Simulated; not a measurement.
Reactions of CH6OSi, SMILES `CO[SiH3]`.

Computed with an electronic-structure code on PBE0-D4/def2-TZVP structures; ΔE is electronic, products minus reactants. CBS: MP2 limit from def2 TZ/QZ plus the TZ coupled-cluster correction, frozen cores. This one scheme is used for every species, atoms too. DFT in def2-TZVPP. No spin–orbit coupling; open shells (•) take unrestricted orbitals. Spin–orbit coupling would lower the free atoms: a little for C, O, Si. Each species was taken in one conformer, which may not be the lowest.

```
                                                reaction  CCSD(T)/CBS(def2) (kcal/mol)
                       `CO[SiH3]` → C• + 6 H• + O• + Si•                         745.3
                             `CO[SiH3]` → H₂ + `CO[SiH]`                          46.9
                        `CO[SiH3]` → `C[O]`• + `[SiH3]`•                         117.2
`CO[SiH3]` + `O[BH][AlH2]` → `[AlH2][BH]O[SiH3]` + CH₃OH                             ?
                           `CO[SiH3]` → CH₃OH + `[SiH2]`                          77.0
             `CO[SiH3]` + `[SiH3]`• → `CO[SiH2]`• + SiH₄                             ?
      `CO[SiH3]` + `OB(Cl)CF` → `FCB(Cl)O[SiH3]` + CH₃OH                          -3.2
                               `CO[SiH3]` → SiH₄ + `C=O`                          45.7
```

(1) Fill in the missing values. (Best estimate.)

Largest T1 diagnostic: 0.019, for `C[O]`•.

Results:

(1) The calculation gave: `CO[SiH3]` + `O[BH][AlH2]` → `[AlH2][BH]O[SiH3]` + CH₃OH: +1.3 kcal/mol; `CO[SiH3]` + `[SiH3]`• → `CO[SiH2]`• + SiH₄: +0.9 kcal/mol.

Wall-clock times of runs on species here (2 to 11 atoms): PBE0-D4/def2-TZVPP single point (14 runs), 0.05 to 3.7 s each on 2 to 4 threads; PBE0-D4/def2-TZVP vibrational analysis (13 runs), 0.15 s to 2 min each on 2 threads. They ran on various AMD EPYC, Arm Neoverse and Intel Xeon processors (where recorded). Some hosts were shared with other jobs. The program was a development build.
